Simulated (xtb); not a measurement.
Cl$_{3}$Si (SMILES Cl[Si](Cl)Cl), doublet, at a GFN2-xTB geometry; GFN2-xTB with ALPB(water) (xtb).

This input is right and runs as meant.

Input for xtb:
```
$ xtb mol.xyz --gfn 2 --chrg 0 --uhf 1 --alpb water --json

# file mol.xyz
4

Cl     1.85834472    -0.43964347    -0.16627542
Si     0.00366610    -0.01083797     0.52515717
Cl    -1.31430510    -1.38571251    -0.16365187
Cl    -0.54705876     1.83428137    -0.10255510
```

It converges to -15.44775 Eh.

Edit:
```diff
 4
-
```

**Question.** What happens when this is run?

**Answer.** The XYZ file lacks its comment line. The program stops before any SCF cycle: `-1- Error: Atom number missmatch in xyz file`.

Edit:
```diff
-$ xtb mol.xyz --gfn 2 --chrg 0 --uhf 1 --alpb water --json
+$ xtb mol.xyz --gfn 2 --chrg 0 --uhf 2 --alpb water --json
```

**Question.** Predict the outcome of the edited job.

**Answer.** --uhf was given the multiplicity, not the number of unpaired electrons. The program accepts it and gives the same energy as the correct input, -15.44775 Eh, so here the slip does no harm.

Edit:
```diff
-$ xtb mol.xyz --gfn 2 --chrg 0 --uhf 1 --alpb water --json
+$ xtb mol.xyz --gfn 2 --chrg 1 --uhf 1 --alpb water --json
```

**Question.** What does the program do after this edit?

**Answer.** The charge was typed as 1. The run ends without an error, but with the wrong result: -15.07852 Eh against -15.44775 Eh for the correct input (231.7 kcal/mol). Signs: gap 2.64 eV in place of 4.07 eV; gradient norm 0.085 Eh/bohr in place of 0.002 Eh/bohr.

Edit:
```diff
-$ xtb mol.xyz --gfn 2 --chrg 0 --uhf 1 --alpb water --json
+$ xtb mol.xyz --gfn 2 --chrg 0 --uhf 1 --alpb water --solvent --json
```

**Question.** Predict the outcome of the edited job.

**Answer.** An option is misspelt. The program ignores the option; the run is otherwise unchanged.
